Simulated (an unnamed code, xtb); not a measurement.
## Isomers of C4H7BF3N in order of energy

6 gas-phase structures of C4H7BF3N, from a drawn sample of its isomers (lower ones may exist). Each was relaxed with GFN2-xTB; where two conformers were screened, the lower at r2SCAN-D4/def2-SVP is listed:

A. `BN[C@H](C=C)C(F)(F)F`, a singlet
B. `BN1C[C@H]1C(F)(F)CF`, a singlet
C. `CCB(N)C(F)=C(F)F`, a singlet
D. `BN[C@H](C)C(F)=C(F)F`, a singlet
E. `F[BH2-][N+]#CC[C@H](F)CF`, a singlet
F. `[BH3-][N+]#CCCC(F)(F)F`, a singlet

Problem. Which do you expect lowest at r2SCAN-D4/def2-SVP, and how would the others follow?

Solution. Calculated order at r2SCAN-D4/def2-SVP: C (0.0), A (31.1), E (66.3), F (113.2), D (114.7), B (145.8) kJ/mol. Less than 1 kcal/mol parts F and D, so the order within that pair means little.

Energies above the lowest of each column, in kJ/mol; the last columns are at PBE-D3(BJ)/def2-SVP geometries and were run for some of them only (a dash: not run or not comparable):

```tsv
structure	GFN2-xTB	HF/STO-3G	r2SCAN-D4/def2-SVP	PBE-D3(BJ)/def2-SVP	CCSD(T)/def2-SVP + ΔMP2/def2-TZVPP
C	53.8	0.0	0.0	0.0	0.0
A	13.1	80.4	31.1	36.6	14.8
E	0.0	143.8	66.3	56.5	20.9
F	80.2	174.3	113.2	–	–
D	35.8	88.4	114.7	–	–
B	15.0	143.9	145.8	–	–
```

CCSD(T)/def2-SVP + ΔMP2/def2-TZVPP puts C lowest of those it was run on; GFN2-xTB picks E. Flexible structures stand in one conformer each, not always the lowest. Frequencies (GFN2-xTB) were run for A, C, E alone. The ΔMP2 step shifts differences by up to 18.1 kJ/mol, which makes them less sure. ΔMP2 is the change of the MP2 energy from the smaller to the larger basis.

Over these structures GFN2-xTB departs from r2SCAN-D4/def2-SVP by 46.5 kJ/mol on average once a common shift is removed. The r2SCAN-D4/def2-SVP energy: about 1.9 s on a shared host (unnamed code).

Hardware for the timed runs behind this: 4 threads of Arm Neoverse V2. The machines were shared with other jobs. The unnamed code was a development build.
